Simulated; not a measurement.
Program: an electronic-structure code. Geometries: PBE0-D4/def2-TZVP. ΔE: electronic, gas phase. CBS: MP2 limit from def2 TZ/QZ plus the TZ coupled-cluster correction, frozen cores. This one scheme is used for every species. Functionals use def2-TZVPP. B3LYP here is the variant with VWN-RPA as its local correlation; programs differ in this. One conformer a species, not always the lowest.

Consider the cleavage of the B–Si bond: `CB[SiH2][SiH2]Cl` + PH₃ → `CBP` + `[SiH3][SiH2]Cl`.

```
             level  ΔE (kJ/mol)  difference from CCSD(T)/CBS
            PBE-D4        -34.0                          3.2
         r2SCAN-D4        -38.2                         -1.0
           PBE0-D4        -35.0                          2.2
          B3LYP-D4        -35.5                          1.7
           ωB97X-V        -36.4                          0.8
           ωB97M-V        -35.4                          1.8
            B2PLYP        -40.9                         -3.7
               PBE        -37.7                         -0.5
            r2SCAN        -39.7                         -2.5
              PBE0        -38.7                         -1.5
             B3LYP        -41.0                         -3.8
     HF/def2-TZVPP        -43.7                         -6.5
    MP2/def2-TZVPP        -39.8                         -2.6
SCS-MP2/def2-TZVPP        -39.1                         -1.9
   CCSD/def2-TZVPP        -36.0                          1.2
CCSD(T)/def2-TZVPP        -35.8                          1.4
     HF/def2-QZVPP        -44.5                         -7.3
    MP2/def2-QZVPP        -40.9                         -3.7
SCS-MP2/def2-QZVPP        -40.3                         -3.1
      HF/CBS(def2)        -44.6                         -7.4
     MP2/CBS(def2)        -41.2                         -4.0
    CCSD/CBS(def2)        -37.5                         -0.3
       CCSD(T)/CBS        -37.2                            0
```

Largest T1 diagnostic among the species: 0.015.

In def2-TZVPP, CCSD(T) changes the Hartree–Fock value by +8.0 kJ/mol (the triples alone add +0.3 kJ/mol) and MP2 changes it by +4.0 kJ/mol. The D4 term adds +5.6 kJ/mol with B3LYP and +3.6 kJ/mol with PBE0; it sums over pairs of atoms, weighted by their polarisabilities, and B3LYP, whose exchange is more repulsive, gets the larger term.

CCSD(T)/CBS has its own doubt, a few kJ/mol and more with outer-core shells, so smaller differences from it don't rank the levels.

Wall-clock times of runs on species here (4 to 13 atoms): PBE0-D4/def2-TZVPP single point (4 runs), 0.65 to 4.7 s each on 2 to 4 threads; B3LYP-D4/def2-TZVPP single point (4 runs), 0.85 to 7.5 s each on 2 to 4 threads; B97M-V/def2-TZVPP single point (3 runs), 2.4 to 7.5 s each on 2 threads; CCSD(T)/def2-QZVPP single point, 10 s on 2 threads; PBE0-D4/def2-TZVP relaxation (4 runs), 2.5 to 80 s each on 2 to 4 threads; PBE0-D4/def2-TZVP vibrational analysis (3 runs), 8.5 to 69 s each on 2 threads. They ran on Arm Neoverse V1 or Intel Xeon Platinum 8375C (where recorded). Some hosts were shared with other jobs. The program was a development build.
